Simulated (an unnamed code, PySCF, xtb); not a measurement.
Energy difference 2 R1 → P1, each structure at its B3LYP-D3(BJ)/def2-TZVP stationary point, reached from a drawn start (curvature not checked).
P1, H4O2 (SMILES O.O) (charge 0, multiplicity 1):
```json
[
 {"atom": "O", "x (Å)": "-1.1775", "y (Å)": "-0.3770", "z (Å)": "0.1376"},
 {"atom": "H", "x (Å)": "-1.6425", "y (Å)": "0.2889", "z (Å)": "0.6561"},
 {"atom": "H", "x (Å)": "-1.1697", "y (Å)": "-1.1725", "z (Å)": "0.6812"},
 {"atom": "O", "x (Å)": "1.5635", "y (Å)": "0.5002", "z (Å)": "-0.1893"},
 {"atom": "H", "x (Å)": "0.6395", "y (Å)": "0.2038", "z (Å)": "-0.1627"},
 {"atom": "H", "x (Å)": "1.7868", "y (Å)": "0.5567", "z (Å)": "-1.1229"}
]
```
R1, H2O (SMILES O) (charge 0, multiplicity 1, Z-matrix in Å and degrees):
```
O
H 1 0.9627
H 1 0.9627 2 105.24
```

```tsv
level	reaction energy (kcal/mol)	minus CCSD(T)/CBS(aug-cc-pVTZ, aug-cc-pVQZ)
GFN1-xTB	-4.79	0.23
HF/aug-cc-pVDZ	-3.59	1.43
SVWN5/def2-TZVPPD	-8.09	-3.07
PBE/def2-TZVPPD	-5.07	-0.05
PBE-D3(BJ)/def2-TZVPPD	-5.48	-0.46
BLYP/def2-TZVPPD	-4.13	0.89
B97M-V/def2-TZVPPD	-4.98	0.04
B3LYP-D4/def2-TZVPPD	-5.13	-0.11
PBE0-D3(BJ)/def2-TZVPPD	-5.32	-0.30
wB97M-V/def2-TZVPPD	-4.99	0.03
MP2/aug-cc-pVDZ	-5.25	-0.24
SCS-MP2/aug-cc-pVDZ	-4.83	0.19
CCSD(T)/aug-cc-pVQZ	-5.09	-0.07
CCSD(T)/CBS(aug-cc-pVTZ, aug-cc-pVQZ)	-5.02	0.00
```

 The comparison column counts from a level with limits of its own.

P less R. No zero-point or thermal terms. One arrangement of each flexible species, with no search for the lowest. No counterpoise correction.

Correlated levels freeze the cores. CBS: X⁻³ extrapolation of the correlation energy, Hartree–Fock from the larger set.

The values were computed with the unnamed code (Gaussian basis) for Hartree–Fock, density functionals and correlated methods; PySCF for the D3/D4 terms; xtb for the GFN methods. All values are computed, each at the level named.

The unnamed code is a program for electronic structure.
